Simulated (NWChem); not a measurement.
```csv
,SMILES,formula,geometry optimised at
A,O[SiH2]/C=C/Cl,C2H5ClOSi,PBE0/def2-SVP
B,FB1CC=C1F,C3H3BF2,PBE0/def2-SVP
C,CC#CB(F)F,C3H3BF2,PBE0/def2-SVP
D,O=CC[SiH2]Cl,C2H5ClOSi,PBE0/def2-SVP
```

**Question.** Rank by dipole moment, lowest first, as NWChem gives it at TPSSh/def2-TZVP. Flexible species stand in one conformer each, which need not be the lowest.

**Answer.** A (1.10 D), B (1.80 D), D (2.45 D), C (3.17 D)
